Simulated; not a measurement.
# Nudged elastic band run: Si62B, charge -2

Input file:

```yaml
crystal:
  lattice:
    - [10.86, 0.0, 0.0]
    - [0.0, 10.86, 0.0]
    - [0.0, 0.0, 10.86]
  atoms:
    - { symbol: Si, position: [0.49812377, 0.00261692, -0.00200777] }
    - { symbol: Si, position: [0.62414633, 0.12593737, 0.12420873] }
    - { symbol: Si, position: [0.74745383, 0.25189477, -0.00207484] }
    - { symbol: Si, position: [0.87518216, 0.37524176, 0.12483596] }
    - { symbol: Si, position: [0.74967225, 0.00057657, 0.25067431] }
    - { symbol: Si, position: [0.87606045, 0.12612289, 0.3760918] }
    - { symbol: Si, position: [-0.00035044, 0.00185421, 0.00062851] }
    - { symbol: Si, position: [0.12531392, 0.12699253, 0.12483765] }
    - { symbol: Si, position: [0.24816087, 0.2544924, -0.003347] }
    - { symbol: Si, position: [0.37434453, 0.37560911, 0.1242537] }
    - { symbol: Si, position: [0.49552929, 0.50170378, -0.00339402] }
    - { symbol: Si, position: [0.62289729, 0.62463738, 0.12481346] }
    - { symbol: Si, position: [0.74805697, 0.75036301, 0.00067209] }
    - { symbol: Si, position: [0.87472298, 0.87527624, 0.12531682] }
    - { symbol: Si, position: [0.25019054, 0.00082503, 0.25120417] }
    - { symbol: Si, position: [0.37491904, 0.12738737, 0.37740419] }
    - { symbol: Si, position: [0.4997425, 0.25058292, 0.25052247] }
    - { symbol: Si, position: [0.62290385, 0.37544963, 0.37744544] }
    - { symbol: Si, position: [0.74942801, 0.50016065, 0.25117609] }
    - { symbol: Si, position: [0.87593647, 0.62485074, 0.37736848] }
    - { symbol: Si, position: [0.49971998, 0.00048226, 0.500585] }
    - { symbol: Si, position: [0.62273249, 0.12723057, 0.62575053] }
    - { symbol: Si, position: [0.7494667, 0.25031918, 0.50065485] }
    - { symbol: Si, position: [0.87578218, 0.37564681, 0.62570524] }
    - { symbol: Si, position: [0.74941959, 0.00104797, 0.75035833] }
    - { symbol: Si, position: [0.87593577, 0.12738789, 0.8748664] }
    - { symbol: Si, position: [0.00097343, 0.50010529, -0.00089508] }
    - { symbol: Si, position: [0.12434034, 0.62570613, 0.12605933] }
    - { symbol: Si, position: [0.24990988, 0.74902978, -0.00096086] }
    - { symbol: Si, position: [0.37479293, 0.87474357, 0.12482405] }
    - { symbol: Si, position: [0.00219561, 0.25208975, 0.25269055] }
    - { symbol: Si, position: [0.12875633, 0.37536526, 0.38117812] }
    - { symbol: Si, position: [0.24983901, 0.50036248, 0.25147337] }
    - { symbol: Si, position: [0.37480882, 0.62144433, 0.38124854] }
    - { symbol: Si, position: [0.49807503, 0.747966, 0.25270041] }
    - { symbol: Si, position: [0.62414112, 0.87411297, 0.37603384] }
    - { symbol: Si, position: [0.00221765, 0.00267921, 0.50201541] }
    - { symbol: Si, position: [0.1287574, 0.13107707, 0.6254161] }
    - { symbol: Si, position: [0.26381359, 0.26017356, 0.51023028] }
    - { symbol: B, position: [0.40694811, 0.34314344, 0.59317307], spin: 0.11 }
    - { symbol: Si, position: [0.48993156, 0.48626068, 0.51028663] }
    - { symbol: Si, position: [0.61905984, 0.62135438, 0.62536732] }
    - { symbol: Si, position: [0.74746699, 0.74786416, 0.50196546] }
    - { symbol: Si, position: [0.87516095, 0.87493999, 0.62521256] }
    - { symbol: Si, position: [0.24984662, 0.00140909, 0.75043534] }
    - { symbol: Si, position: [0.37481759, 0.13112919, 0.87151462] }
    - { symbol: Si, position: [0.48977491, 0.26030018, 0.73637923] }
    - { symbol: Si, position: [0.61906127, 0.37529343, 0.87140365] }
    - { symbol: Si, position: [0.74876627, 0.50037265, 0.75043332] }
    - { symbol: Si, position: [0.87409117, 0.62586966, 0.8758401] }
    - { symbol: Si, position: [-0.00030058, 0.75062476, 0.2519003] }
    - { symbol: Si, position: [0.12543508, 0.87439734, 0.37741958] }
    - { symbol: Si, position: [0.00378463, 0.50178025, 0.50496016] }
    - { symbol: Si, position: [0.13142204, 0.61846351, 0.63737833], spin: 0.16 }
    - { symbol: Si, position: [0.24813609, 0.7461775, 0.50504266] }
    - { symbol: Si, position: [0.37439013, 0.87421132, 0.62568806] }
    - { symbol: Si, position: [0.00383472, 0.25492744, 0.75180858] }
    - { symbol: Si, position: [0.13152871, 0.38684077, 0.86901119], spin: 0.16 }
    - { symbol: Si, position: [0.36391047, 0.61907054, 0.86901445], spin: 0.16 }
    - { symbol: Si, position: [0.49565274, 0.7466722, 0.75177655] }
    - { symbol: Si, position: [0.62306446, 0.8746011, 0.87490153] }
    - { symbol: Si, position: [0.00089966, 0.74917973, 0.75005934] }
    - { symbol: Si, position: [0.12428819, 0.87602601, 0.87572109] }
magnetization:
  spin_polarized: true
total_charge: -2
basis:
  ecutwfc: 420.0
kpoints:
  mp_grid: { grid: [1, 1, 1] }
hamiltonian:
  xc: pbe
  pseudopotentials: { kind: paw, paw: { folder: soft_1 } }
scf:
  occupations: { method: gaussian, width: 0.02 }
  lower_state_search: "off"
neb:
  images: 5
  f_tol: 0.03
  initial_path: idpp
  max_iterations: 32
  final_atoms:
    - { symbol: Si, position: [0.49961006, 0.00078539, -0.00210201] }
    - { symbol: Si, position: [0.62530223, 0.12469777, 0.12331938] }
    - { symbol: Si, position: [0.74921461, 0.25038994, -0.00210201] }
    - { symbol: Si, position: [0.87587461, 0.37487083, 0.12412539] }
    - { symbol: Si, position: [0.75019704, -0.00019704, 0.24980296] }
    - { symbol: Si, position: [0.87668062, 0.12469777, 0.37469777] }
    - { symbol: Si, position: [0.00080362, 0.00116268, -0.00080362] }
    - { symbol: Si, position: [0.12686278, 0.12727978, 0.12265206] }
    - { symbol: Si, position: [0.25009936, 0.25379315, -0.00592063] }
    - { symbol: Si, position: [0.37524738, 0.37475262, 0.1237373] }
    - { symbol: Si, position: [0.49620685, 0.49990064, -0.00592063] }
    - { symbol: Si, position: [0.62272022, 0.62313722, 0.12265206] }
    - { symbol: Si, position: [0.74883732, 0.74919638, -0.00080362] }
    - { symbol: Si, position: [0.87542175, 0.87457825, 0.12457825] }
    - { symbol: Si, position: [0.25028569, 0.00020486, 0.25020486] }
    - { symbol: Si, position: [0.37482378, 0.12610092, 0.37610092] }
    - { symbol: Si, position: [0.5006112, 0.2493888, 0.2492522] }
    - { symbol: Si, position: [0.62389908, 0.37517622, 0.37610092] }
    - { symbol: Si, position: [0.74979514, 0.49971431, 0.25020486] }
    - { symbol: Si, position: [0.87734794, 0.62313722, 0.37727978] }
    - { symbol: Si, position: [0.5006112, -0.0007478, 0.4993888] }
    - { symbol: Si, position: [0.62389908, 0.12610092, 0.62517622] }
    - { symbol: Si, position: [0.7507478, 0.2493888, 0.4993888] }
    - { symbol: Si, position: [0.8762627, 0.37475262, 0.62475262] }
    - { symbol: Si, position: [0.74979514, 0.00020486, 0.74971431] }
    - { symbol: Si, position: [0.87734794, 0.12727978, 0.87313722] }
    - { symbol: Si, position: [0.00213924, 0.49976804, -0.00213924] }
    - { symbol: Si, position: [0.1252908, 0.6247092, 0.12468319] }
    - { symbol: Si, position: [0.25023196, 0.74786076, -0.00213924] }
    - { symbol: Si, position: [0.37512917, 0.87412539, 0.12412539] }
    - { symbol: Si, position: [0.00210201, 0.25038994, 0.25078539] }
    - { symbol: Si, position: [0.12953908, 0.37347358, 0.37873676] }
    - { symbol: Si, position: [0.25055304, 0.49944696, 0.25084105] }
    - { symbol: Si, position: [0.37652642, 0.62046092, 0.37873676] }
    - { symbol: Si, position: [0.49961006, 0.74789799, 0.25078539] }
    - { symbol: Si, position: [0.62530223, 0.87331938, 0.37469777] }
    - { symbol: Si, position: [0.00210201, 0.00078539, 0.50038994] }
    - { symbol: Si, position: [0.12953908, 0.12873676, 0.62347358] }
    - { symbol: Si, position: [0.26166658, 0.25654364, 0.50654364] }
    - { symbol: B, position: [0.21824762, 0.53175238, 0.78175238] }
    - { symbol: Si, position: [0.49345636, 0.48833342, 0.50654364] }
    - { symbol: Si, position: [0.62126324, 0.62046092, 0.62347358] }
    - { symbol: Si, position: [0.74921461, 0.74789799, 0.50038994] }
    - { symbol: Si, position: [0.87587461, 0.87412539, 0.62487083] }
    - { symbol: Si, position: [0.25055304, 0.00084105, 0.74944696] }
    - { symbol: Si, position: [0.37652642, 0.12873676, 0.87046092] }
    - { symbol: Si, position: [0.49345636, 0.25654364, 0.73833342] }
    - { symbol: Si, position: [0.62126324, 0.37347358, 0.87046092] }
    - { symbol: Si, position: [0.74915895, 0.49944696, 0.74944696] }
    - { symbol: Si, position: [0.87531681, 0.6247092, 0.8747092] }
    - { symbol: Si, position: [0.00080362, 0.74919638, 0.25116268] }
    - { symbol: Si, position: [0.12686278, 0.87265206, 0.37727978] }
    - { symbol: Si, position: [0.00592063, 0.49990064, 0.50379315] }
    - { symbol: Si, position: [0.13506757, 0.61493243, 0.63891476] }
    - { symbol: Si, position: [0.25009936, 0.74407937, 0.50379315] }
    - { symbol: Si, position: [0.37524738, 0.8737373, 0.62475262] }
    - { symbol: Si, position: [0.00592063, 0.25379315, 0.74990064] }
    - { symbol: Si, position: [0.13506757, 0.38891476, 0.86493243] }
    - { symbol: Si, position: [0.36108524, 0.61493243, 0.86493243] }
    - { symbol: Si, position: [0.49620685, 0.74407937, 0.74990064] }
    - { symbol: Si, position: [0.62272022, 0.87265206, 0.87313722] }
    - { symbol: Si, position: [0.00213924, 0.74786076, 0.74976804] }
    - { symbol: Si, position: [0.1252908, 0.87468319, 0.8747092] }
  order_check: true
```

Launched with:

```bash
$ dft run input.yaml --threads 4 --pin off --max-ram 10240MiB --backend cpu --events-out ev --progress --plain --runs-dir out
```

Output, in part (warnings, iteration lines):

```
NEB end point (image 0): max|allowed force component| = 1.470e-2 eV/Å (the criterion of neb.relax_end_points is 1.000e-2)
NEB end point (image 6): max|allowed force component| = 1.527e-2 eV/Å (the criterion of neb.relax_end_points is 1.000e-2)
NEB iter   1: max|band force component| = 1.642e0 eV/Å  barrier→ = 3.8656 eV  barrier← = 3.8653 eV  Δτ_max = 0.2000 Å  (103 SCF iters)
NEB iter   2: max|band force component| = 9.387e-1 eV/Å  barrier→ = 3.3130 eV  barrier← = 3.3127 eV  Δτ_max = 0.2000 Å  (87 SCF iters)
Error: did not converge after 100 iterations: dr2 = 1.69e-5 (threshold 1.00e-7), under the density mixer `msr1`, which `scf.mixing.algorithm: auto` chose by the deck's other keys (type `scf.mixing.algorithm: msr1` to keep it); raise `scf.max_iter`, which need not help a stalled SCF, or adjust the …
```

The run ended unconverged. The band didn't meet its force threshold, so its energies are provisional: the largest band force was still 0.94 eV/Å, and over the last iterations the top moved between 3.31 and 3.87 eV. Limits of this set-up: coarse k mesh, a typed lattice constant that wasn't relaxed here, charged cell in a uniform background, uncorrected.

Final band (atoms are numbered from 1 in the order of the input):

```json
{"image": "0", "path coordinate (Å)": "0.00", "energy (eV)": "0.00", "Si39–B40 (Å)": "2.01", "B40–Si41 (Å)": "2.01", "B40–Si47 (Å)": "2.01"}
{"image": "1", "path coordinate (Å)": "0.62", "energy (eV)": "0.54", "Si39–B40 (Å)": "2.10", "B40–Si41 (Å)": "2.10", "B40–Si47 (Å)": "2.10"}
{"image": "2", "path coordinate (Å)": "1.25", "energy (eV)": "2.12", "Si39–B40 (Å)": "2.41", "B40–Si41 (Å)": "2.33", "B40–Si47 (Å)": "2.34"}
{"image": "3", "path coordinate (Å)": "1.86", "energy (eV)": "3.31", "Si39–B40 (Å)": "2.80", "B40–Si41 (Å)": "2.71", "B40–Si47 (Å)": "2.72"}
{"image": "4", "path coordinate (Å)": "2.48", "energy (eV)": "2.12", "Si39–B40 (Å)": "3.27", "B40–Si41 (Å)": "3.16", "B40–Si47 (Å)": "3.19"}
{"image": "5", "path coordinate (Å)": "3.10", "energy (eV)": "0.54", "Si39–B40 (Å)": "3.75", "B40–Si41 (Å)": "3.72", "B40–Si47 (Å)": "3.73"}
{"image": "6", "path coordinate (Å)": "3.72", "energy (eV)": "0.00", "Si39–B40 (Å)": "4.25", "B40–Si41 (Å)": "4.25", "B40–Si47 (Å)": "4.25"}
```

Time of the run: 11 min on 4 threads of Arm Neoverse V2, on a shared host, peak memory 5.9 GiB.
